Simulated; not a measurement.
`C=C[Si](N)(N)Cl` + `[NH]=[Ta]([NH2])([OH])[OH]` → `C=C[Si](N)(O)Cl` + `[NH]=[Ta]([NH2])([NH2])[OH]`  (redistribution)

Isolated molecules relaxed with PBE0-D4/def2-TZVP; ΔE leaves out vibrations. CCSD(T)/CBS adds triple-zeta CCSD(T) − MP2 to the extrapolated MP2 energy (def2 sets, frozen cores). def2 core potentials past Kr. For Ta outer-core shells are correlated without core-valence functions, which leaves a few kJ/mol of doubt a bond. Each species was taken in one conformer, which may not be the lowest.

`C=C[Si](N)(N)Cl`:

Z-matrix (Å, degrees):
```
Si
C 1 1.855
N 1 1.703 2 118.2
N 1 1.700 2 106.7 3 -119.5
Cl 1 2.078 2 106.4 3 116.0
C 2 1.330 1 125.9 3 -117.6
H 2 1.091 1 116.3 3 61.7
H 3 1.006 1 120.8 2 81.9
H 3 1.007 1 120.4 2 -68.0
H 4 1.007 1 120.0 2 -38.2
H 4 1.008 1 119.9 2 176.1
H 6 1.087 2 122.1 1 179.2
H 6 1.086 2 121.4 1 -0.7
```

`[NH]=[Ta]([NH2])([OH])[OH]`:

```xyz
10

N     1.368    0.467   -0.925
Ta   -0.032   -0.243   -0.110
N    -0.614    1.147    1.185
O     0.419   -1.864    0.811
O    -1.451   -0.645   -1.338
H     2.169    0.805   -1.430
H    -1.400    1.042    1.810
H    -0.178    2.045    1.316
H     1.263   -2.291    0.953
H    -1.543   -0.461   -2.271
```

`C=C[Si](N)(O)Cl`:

Z-matrix (Å, degrees):
```
Si
C 1 1.848
O 1 1.638 2 114.5
N 1 1.704 2 108.9 3 122.1
Cl 1 2.060 2 107.3 3 -113.6
C 2 1.331 1 123.0 3 -103.3
H 2 1.088 1 118.4 3 76.1
H 3 0.959 1 115.8 2 58.0
H 4 1.008 1 118.4 2 -168.1
H 4 1.008 1 119.4 2 52.0
H 6 1.086 2 121.5 1 -0.4
H 6 1.087 2 122.2 1 179.5
```

`[NH]=[Ta]([NH2])([NH2])[OH]`:

Cartesian coordinates in Å:
```
N -1.059 0.198 1.500
Ta -0.082 -0.205 0.081
N 1.759 0.446 0.478
N -0.916 0.758 -1.452
O 0.003 -2.078 -0.339
H -1.633 0.324 2.316
H 2.028 0.966 1.298
H 2.549 0.346 -0.143
H -0.587 0.711 -2.406
H -1.690 1.399 -1.385
H -0.371 -2.865 0.051
```

```csv
species,SCS-MP2/def2-QZVPP energy (Eh)
`C=C[Si](N)(N)Cl`,-938.53522
`[NH]=[Ta]([NH2])([OH])[OH]`,-319.65323
`C=C[Si](N)(O)Cl`,-958.41897
`[NH]=[Ta]([NH2])([NH2])[OH]`,-299.76411
```

(1) Work out ΔE.

Largest T1 diagnostic among the species: 0.018.

Answers

(1) ΔE = (-958.41897) + (-299.76411) − (-938.53522) − (-319.65323) = 0.00537 Eh = +14.1 kJ/mol. CCSD(T)/CBS gives +14.4 kJ/mol.

Wall-clock times of runs on species here (10 to 13 atoms): MP2/def2-QZVPP single point (4 runs), 4.1 to 37 s each on 2 to 4 threads, plus one NVIDIA H100 GPU for 2 of the runs; PBE0-D4/def2-TZVP relaxation (4 runs), 20 to 60 s each on 2 to 4 threads, plus one NVIDIA H100 GPU for 2 of the runs; PBE0-D4/def2-TZVP vibrational analysis (2 runs), 92 s to 4.7 min each on 4 threads. They ran on AMD EPYC 7R13 or Intel Xeon Platinum 8581C (where recorded). Some hosts and some GPUs were shared, and the program was a development build.
